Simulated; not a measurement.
[Al(NCS)(H2O)5]2+ (CH10AlNO5S²⁺). The state is a singlet with charge 2. Geometry PBE-D4/def2-SVP, basis def2-TZVP.

```json
{"run": "A", "HOMO (eV)": "-13.43", "LUMO (eV)": "-8.54"}
{"run": "B", "HOMO (eV)": "-15.59", "LUMO (eV)": "-6.56"}
{"run": "C", "HOMO (eV)": "-12.53", "LUMO (eV)": "-9.59"}
{"run": "D", "HOMO (eV)": "-12.56", "LUMO (eV)": "-8.79"}
{"run": "E", "HOMO (eV)": "-14.62", "LUMO (eV)": "-7.73"}
{"run": "F", "HOMO (eV)": "-12.36", "LUMO (eV)": "-9.49"}
```

**Question.** The runs used CAM-B3LYP, LDA (SPW92), PBE, PBE0, r2SCAN, ωB97X-V. Estimate which is which.

**Answer.** A PBE0 (25 % exact exchange); B ωB97X-V (range-separated); C LDA (SPW92) (0 % exact exchange); D r2SCAN (0 % exact exchange); E CAM-B3LYP (range-separated); F PBE (0 % exact exchange). Exact exchange lowers occupied and raises empty levels; among semilocal functionals meta-GGAs tend to open the gap a little, and such runs are hard to tell apart. The gap grows from 2.87 eV (PBE) to 9.03 eV (ωB97X-V).

Cost: 6 timed runs behind this (inputs of 19 atoms) took 2.7 to 19 s of wall time each (median 8.8 s), on 4 threads of Arm Neoverse V2. The hosts were shared with other jobs. The program was a development build.
